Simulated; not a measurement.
Reactions of C$_{2}$H$_{5}$ClGe (`C=[CH][GeH2][Cl]`).

Isolated molecules relaxed with PBE0-D4/def2-TZVP; ΔE leaves out vibrations. CBS: MP2 limit from def2 TZ/QZ plus the TZ coupled-cluster correction, frozen cores. This one scheme is used for every species, atoms too. For atomizations the MP2-based limit and the directly extrapolated one differ by several kJ/mol either way, and by 10 to 25 for some Ge, Se and Sn compounds, so smaller differences from it don't rank the levels. Functionals use def2-TZVPP. No spin–orbit coupling; open shells (•) take unrestricted orbitals. Spin–orbit coupling would lower the free atoms: a little for C, Cl; clearly for Ge. For Ge outer-core shells are correlated without core-valence functions, so the limit isn't a true one: a few kJ/mol of doubt a bond, and 10 to 20 or more in all where bonds break to atoms. Scalar relativity is left out up to krypton. Each species was taken in one conformer, which may not be the lowest.

```
                                                                  reaction  CCSD/CBS(def2) (kJ/mol)  ωB97X-V (kJ/mol)  PBE0-D4 (kJ/mol)  CCSD(T)/CBS(def2) (kJ/mol)
                  `C=[CH][GeH2][Cl]` + `[CH3]`• → `C=[CH][GeH][Cl]`• + CH₄                      -95              -103              -110                         -98
                              `C=[CH][GeH2][Cl]` → 2 C• + Cl• + Ge• + 5 H•                     3116              3166              3162                        3163
                                   `C=[CH][GeH2][Cl]` → `C=CCl` + `[GeH2]`                      288               293               291                         291
                          `C=[CH][GeH2][Cl]` + H₂S → `C=CS` + `[Cl][GeH3]`                       40                33                29                          39
         `C=[CH][GeH2][Cl]` + `[SiH3]Cl` → `Cl[SiH2][GeH2][Cl]` + ethylene                      -16               -16               -25                         -16
                               `C=[CH][GeH2][Cl]` → ethylene + `[Cl][GeH]`                      105               115               112                         109
           `C=[CH][GeH2][Cl]` + fluoromethane → `C=[CH][GeH2][CH2]F` + HCl                      107               108               108                         106
       `C=[CH][GeH2][Cl]` + `O[SiH2]F` → `F[SiH2][O][GeH2][Cl]` + ethylene                      -54               -56               -49                         -52
`C=[CH][GeH2][Cl]` + `N[SiH](F)Cl` → `F[SiH](Cl)[NH][GeH2][Cl]` + ethylene                      -28               -28               -24                         -28
                         `C=[CH][GeH2][Cl]` + H₂ → `[Cl][GeH3]` + ethylene                      -27               -27               -26                         -21
```

Largest T1 diagnostic: 0.022, for `C=[CH][GeH][Cl]`•.

Wall-clock times of runs on species here (2 to 12 atoms): PBE0-D4/def2-TZVPP single point (21 runs), 0.05 to 5.5 s each on 2 to 4 threads, plus one NVIDIA H100 GPU for one of the runs; wB97X-V/def2-TZVPP single point (21 runs), 0.15 to 14 s each on 2 to 4 threads, plus one NVIDIA H100 GPU for one of the runs; CCSD(T)/def2-TZVPP single point (21 runs), 0.1 s to 6.4 min each on 2 to 4 threads, plus one NVIDIA H100 GPU for one of the runs; PBE0-D4/def2-TZVP relaxation (21 runs), 0.15 to 92 s each on 2 to 4 threads, plus one NVIDIA H100 GPU for one of the runs; PBE0-D4/def2-TZVP vibrational analysis (19 runs), 0.15 s to 2.7 min each on 2 to 4 threads. They ran on various AMD EPYC, Arm Neoverse and Intel Xeon processors (where recorded). Some hosts and some GPUs were shared, so the times are rough. The program was a development build.
